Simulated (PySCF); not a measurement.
Level of theory: B3LYP-D3(BJ)/def2-TZVP // PBE0-D4/def2-TZVP in PySCF. All species are isolated molecules in the gas phase. One relaxed conformer stands for a flexible species; it need not be the lowest. B3LYP has the VWN-RPA correlation part, as in Gaussian. Excitations are Tamm–Dancoff values on a coarser integration grid. The basis has no diffuse functions, so Rydberg states are missing or too high.

Reference species (SMILES): `BCOC` (neutral, multiplicity 1).

```
Quantity               Value
-------------------  -------
HOMO–LUMO gap        5.69 eV
T1 excitation (TDA)  4.57 eV
```

Changed species: `CBCO` (C–B–C–O torsion -179°, B–C–O–H torsion -1°).

**Question.** Predict the effect on the HOMO–LUMO gap and T1 excitation (TDA).

**Answer.** the HOMO–LUMO gap rises by 0.61 eV, to 6.30 eV; the T1 excitation (TDA) increases by 0.50 eV, to 5.07 eV.
